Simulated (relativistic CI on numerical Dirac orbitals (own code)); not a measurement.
# One change at a time: Mc XCIX

Base calculation: Dirac-Coulomb-Breit CI, KLI orbitals optimised for each configuration, model QED, unscaled Slater integrals.

CI space (outside the closed core [Ne]): 3s2 3p5, 3s2 3p4 3d, 3s 3p6, 3s 3p5 3d, 3s 3p4 3d2, 3p6 3d, 3s2 3p4 4s, 3s2 3p3 3d 4p, 3s2 3p4 4p, 3s 3p4 3d 4s, 3s2 3p4 4d, 3s2 3p4 4f, 3p6 4s, 3s 3p5 4s, 3p6 4p, 3s 3p5 4p, 3s2 3p4 5s, 3s2 3p3 4s 4p, 3p5 3d 4p, 3s 3p5 4d, 3s2 3p4 5p, 3s 3p5 4f, 3s2 3p4 5d, 3s2 3p4 5f, 3s2 3p4 5g, 3s 3p4 4s2, 3s2 3p4 6s, 3s2 3p4 6p, 3s2 3p3 3d2, 3s2 3p2 3d3, 3s 3p3 3d3, 3s2 3p2 3d2 4s, 3s2 3p2 3d2 4p, 3s2 3p2 3d2 4d, 3p5 3d2, 3p4 3d3, 3p4 3d2 4s, 3p4 3d2 4p, 3p4 3d2 4d, 3s2 3p3 3d 4s, 3s 3p3 3d2 4s, 3s2 3p2 3d 4s2, 3s2 3p2 3d 4s 4p, 3s2 3p2 3d 4s 4d, 3s2 3p3 4s2, 3s 3p3 3d 4s2, 3s2 3p2 4s2 4p, 3s2 3p2 4s2 4d, 3p5 3d 4s, 3p4 3d 4s2, 3p4 3d 4s 4p, 3p4 3d 4s 4d, 3s2 3p3 4p2, 3s2 3p2 3d 4p2, 3s 3p3 3d 4p2, 3s2 3p2 4s 4p2, 3s2 3p2 4p3, 3s2 3p2 4p2 4d. Double excitations out of closed p, d and f shells are left out; levels of such configurations are missing from the list, as are those of other unlisted configurations, and high levels can miss mixing partners. These lack a partner that the ground configuration has and come out too high: 3s2 3p4 4f, 3s 3p5 4p, 3s2 3p4 5s, 3s 3p5 4d, 3s2 3p4 5p.

Variants: (1) P86 correlation estimate; (2) QED terms removed; (3) one mean potential for all configurations. Shifts of the energy above 3s2 3p5 2P°_3/2, in eV, for the lowest level and the first level of each name with at least 55 % of one term (blank where a level changes its place among those of its configuration and J or its character, or is not in the variant):

| Level | Base | Δ(1) | Δ(2) | Δ(3) |
| --- | --- | --- | --- | --- |
| 3s2 3p5 2P°_3/2 | 0.00 | 0.00 | 0.00 | 0.00 |
| 3s2 3p4 3d 4F_9/2 | 1024.58 | +0.37 | +6.01 | -1.31 |
| 3s2 3p4 3d 2P_1/2 | 1044.60 | +0.37 | +6.03 | -1.31 |
| 3s2 3p4 3d 2D_5/2 | 1078.43 | +0.37 | +6.04 | -1.31 |

At this charge energies of transitions that change n are usually good to better than 1 %, and those within a shell (Δn = 0) to a few per cent.

Ionisation energy from the two ground configurations alone: base 16695.1 eV; QED terms removed 16701.8 eV.

LS names give the leading component of a level, which can be under half, so a name can repeat, a term be missing and a line seem to break the LS rules.

Cost: 4 timed runs behind this took 12 to 15 s of wall time each, on one thread of Arm Neoverse V1. The hosts were shared with other jobs, which can slow a run.
